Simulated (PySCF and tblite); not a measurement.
Values are calculated unless marked as measured or tabulated.
**Conformers and averaged properties: C₄HF₂O₃ (charge -1), numbered as in [O:1]=[CH:2]/[C:3]([F:4])=[C:5](\[F:6])[C:7](=[O:8])[O-:9]**

Geometries GFN2-xTB; weights from CAM-B3LYP-D3(BJ)/def2-SVP energies and GFN2-xTB thermal corrections, with symmetry numbers and mirror pairs. Conformers within 2 kcal/mol (GFN2-xTB free energy) were kept, 4 at most. GIAO shieldings: PBE0/6-31G*. Shifts are against TMS (¹H), TMS (¹³C), CFCl3 (¹⁹F) at the same level. Programs: PySCF with density fitting and tblite.

Torsions listed: O1–C2–C3–F4, F6–C5–C7–O8. Of a mirror pair one member is shown.

```csv
conformer,shape,symmetry,E(GFN2) kcal/mol,E(DFT) kcal/mol,G(298.15 K) kcal/mol,weight %
1,"4°, 105°",C1 (pair),0.00,0.00,0.00,91.8
2,"180°, 103°",C1 (pair),0.35,1.60,1.43,8.2
```

Weights (%) against temperature:

```tsv
T (K)	1	2	S(mix) cal/mol/K
100	99.9	0.1	1.39
200	97.5	2.5	1.61
298.15	91.8	8.2	1.94
500	80.3	19.7	2.36
800	70.0	29.9	2.59
```

Averaged shifts at 298.15 K. ¹H: 9.44 (H2, 1H) ppm. ¹³C: 179.1 (C5), 169.8 (C2), 143.3 (C7), 137.5 (C3) ppm. ¹⁹F: -124.1 (F6), -189.7 (F4) ppm.

Coordinates of conformer 1 (Å):

```xyz
10

O    -2.771    0.646    0.971
C    -1.861   -0.003    0.491
C    -0.532    0.457    0.179
F    -0.237    1.740    0.524
C     0.421   -0.253   -0.475
F     0.087   -1.510   -0.844
C     1.995   -0.013   -0.420
O     2.574    0.615   -1.276
O     2.323   -0.606    0.610
H    -2.007   -1.067    0.218
```

The ion is treated without a counter-ion. Unscaled ¹⁹F shifts at such levels can be off by tens of ppm; differences between conformers or isomers are more reliable. Shifts are unscaled: against experiment ¹³C can be off by 15 ppm or more and ¹H by 0.8 ppm.


Conformer gaps in def2-SVP on xTB geometries can be 2 kcal/mol too large for S=O, P=O and other polar bonds.

Run time: the calculation behind this (10 atoms in its input) needed 89 s of wall time on one thread of AMD EPYC. The host was shared, so the time is rough.
